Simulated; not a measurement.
Results of a calculation; reference values are marked as such.
All-electron atom: N III in [He] 2s2 2p1 (the NIST ground configuration). Level of theory: Dirac Kohn-Sham, LDA (Slater exchange, Perdew-Wang correlation), spin-unpolarised, spherical densities, finite nucleus; open shells fill j = l - 1/2 first; Fermi nuclear charge, rms radius 2.5582 fm (a radial shooting solver on a logarithmic mesh with Libxc functionals).

Normalised radial functions P(r) = r R(r) (large component), r in bohr:

```
   r/bohr * 1s1/2, o 3s1/2 (the largest magnitude, 1.86, reaches the edge; | marks zero, & curves that meet)
  0.01442                             |o     *
   0.0205                             |o       *
  0.02892                             |o          *
  0.04113                             | o             *
  0.05848                             | o                 *
  0.08249                             | o                     *
   0.1173                             |  o                      *
   0.1668                             | o                        *
   0.2352                             |o                      *
   0.3345                             o                 *
   0.4718                          o  |          *
   0.6709                        o    |   *
    0.954                         o   |*
    1.346                            o*
    1.913                             *    o
    2.721                             *        o
    3.838                             *       o
    5.457                             *   o
    7.697                             *o
    10.95                             &
```

1s1/2: eigenvalue -420.61 eV, 0 radial nodes, <r> = 0.231 bohr, 90 % of the charge inside 0.414 bohr. 3s1/2 (empty): eigenvalue -12.990 eV, 2 radial nodes at r = 0.310, 1.44 bohr, <r> = 3.37 bohr, 90 % of the charge inside 4.97 bohr.

Run time: the calculation behind this took 0.04 s (wall time) on one thread (processor not recorded).
